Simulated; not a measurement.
All-electron atom: Ac in [Rn] 6d1 7s2.

Calculated with a radial shooting solver on a logarithmic mesh with Libxc functionals: scalar-relativistic Kohn-Sham, r2SCAN, spin-polarised, spherical densities, finite nucleus; open shells are filled with parallel spins first (spin-orbit coupling, left out, can overturn this in heavy ions); meta-GGA in the generalised Kohn-Sham scheme; Fermi nuclear charge, rms radius 5.6697 fm; hard spherical wall at 1.5 bohr.

Energy parts (eV):
part                       energy
total                  -695660.72
kinetic                 821867.22
electron-nucleus      -1784749.39
Hartree                 279712.66
exchange-correlation    -12491.21

Orbitals (lengths in bohr, moments of r in powers of bohr; r(max) is where P^2 peaks):
\begin{tabular}{lrrrr}
orbital & occ. & eigenvalue (eV) & <r> & r(max) \\ \hline
1s down & 1 & -106845.7 & 0.01433 & 0.008616 \\
1s up & 1 & -106845.7 & 0.01433 & 0.008616 \\
2s up & 1 & -19556.95 & 0.06021 & 0.05079 \\
2s down & 1 & -19556.43 & 0.06021 & 0.05079 \\
2p up & 3 & -16387.29 & 0.05565 & 0.04304 \\
2p down & 3 & -16386.86 & 0.05565 & 0.04303 \\
3s up & 1 & -4718.200 & 0.1553 & 0.1435 \\
3s down & 1 & -4718.091 & 0.1553 & 0.1435 \\
3p up & 3 & -3827.767 & 0.1589 & 0.1455 \\
3p down & 3 & -3827.618 & 0.1589 & 0.1455 \\
3d up & 5 & -3010.136 & 0.1445 & 0.1190 \\
3d down & 5 & -3009.802 & 0.1445 & 0.1190 \\
4s up & 1 & -1021.731 & 0.3396 & 0.3212 \\
4s down & 1 & -1021.422 & 0.3396 & 0.3212 \\
4p up & 3 & -731.5240 & 0.3654 & 0.3420 \\
4p down & 3 & -731.2524 & 0.3654 & 0.3420 \\
4d up & 5 & -423.4307 & 0.3833 & 0.3468 \\
4d down & 5 & -423.0520 & 0.3832 & 0.3469 \\
5s up & 1 & -92.8577 & 0.7357 & 0.6959 \\
5s down & 1 & -92.3149 & 0.7368 & 0.6972 \\
4f up & 7 & -92.0230 & 0.3939 & 0.3073 \\
4f down & 7 & -91.5838 & 0.3938 & 0.3073 \\
5p up & 3 & -9.5755 & 0.8040 & 0.7790 \\
5p down & 3 & -9.3184 & 0.8049 & 0.7815 \\
5d up & 5 & 89.9333 & 0.8670 & 0.8812 \\
5d down & 5 & 90.0993 & 0.8671 & 0.8823 \\
6s up & 1 & 218.8781 & 0.9404 & 1.140 \\
6s down & 1 & 220.4277 & 0.9379 & 1.139 \\
6p up & 3 & 293.6243 & 0.9210 & 1.172 \\
6p down & 3 & 295.7149 & 0.9193 & 1.172 \\
6d up & 1 & 390.8517 & 0.8888 & 1.199 \\
6d down & 0 & 393.1406 & 0.8885 & 1.200 \\
7s up & 1 & 682.4939 & 0.8851 & 1.281 \\
7s down & 1 & 682.7183 & 0.8868 & 1.281 \\
7p up & 0 & 774.0445 & 0.8735 & 1.291 \\
7p down & 0 & 774.1433 & 0.8744 & 1.291 \\
7d up & 0 & 872.0304 & 0.8525 & 0.9030 \\
7d down & 0 & 872.1764 & 0.8527 & 1.300 \\
\end{tabular}

The highest occupied level is 7s down at 682.72 eV. The configuration is held as typed, so some empty levels lie below it. Spin moment in Bohr magnetons: 1. The density falls to 0.001 e/bohr^3 at r = 1.49 bohr. The pressure on the wall is 360000 GPa. The spin density at the nucleus is -3.32 e/bohr^3 (1s -0.31, 2s -9.43, 3s 1.48, 4s 13.63, 5s 24.61, 6s -54.64, 7s 21.34). The electron density at the nucleus is 5.324e+06 e/bohr^3 (large components only). Summed over all electrons, <r^2> = 30.21 bohr^2, which gives a Langevin (diamagnetic) susceptibility term of -23.9 x 10^-6 cm^3/mol.

Timing: the calculation behind this took 0.31 s (wall time) on one thread (processor not recorded).
